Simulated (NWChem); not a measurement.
|  | SMILES | formula | geometry optimised at |
|---|---|---|---|
| A | CO[Se]Br | CH3BrOSe | PBE-D3(BJ)/def2-SVP |
| B | [F][Al]([OH])[S]C | CH4AlFOS | PBE0/def2-SVP |
| C | [SiH2](Br)Cl | SiH2BrCl | PBE0/def2-SVP |
| D | [Cl][BiH][Cl] | BiHCl2 | PBE0/def2-SVP |

Task: Rank by dipole moment, lowest first, as NWChem gives it at TPSSh/def2-SVP; def2 core potentials past Kr. Flexible species stand in one conformer each, which need not be the lowest.

Result: C (1.26 D), A (1.87 D), B (2.49 D), D (3.98 D)
